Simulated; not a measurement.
```xyz
14

C    -1.496    1.482    0.850
O    -0.238    0.987    0.496
W     0.510   -0.492   -0.293
O     1.868    0.281   -1.397
O     1.897   -0.674    0.942
O    -0.852   -1.450    0.630
F     0.814   -2.196   -1.050
F    -0.561   -0.171   -1.820
H    -2.080    0.679    1.309
H    -1.369    2.305    1.556
H    -2.010    1.840   -0.046
H     1.674    0.428   -2.327
H     2.832   -0.640    0.725
H    -0.988   -2.379    0.424
```

Total charge 0; spin multiplicity 1. W takes the def2 core potential.

(1) List the ωB97M-V/def2-TZVPP orbital energies in eV (the Gaussian-basis code of the program). (An estimate is asked.)

Answers

(1) The calculation gave: Occupied: -676.84, -676.81, -527.33, -526.92, -526.53, -526.28, -283.23, -88.69, -51.58, -51.53, -51.39, -34.81, -34.68, -31.72, -31.01, -30.80, -30.11, -22.40, -18.32, -17.92, -17.35, -16.81, -16.57, -16.03, -15.33, -15.13, -14.99, -14.94, -14.79, -13.61, -13.31, -13.05, -12.86, -12.56, -12.19, -11.80, -11.61, -11.37. Lowest empty: -0.35, -0.14, -0.08, 1.88, 2.89, 3.18, 3.31, 3.74.

Wall times of runs on this molecule (14 atoms): B97M-V/def2-TZVPP single point, 2.8 s; wB97M-V/def2-TZVPP single point, 4.1 s. They ran on one NVIDIA H100 GPU, with 2 threads (processor not recorded). Some GPUs were shared, so the times are rough. The program was a development build.
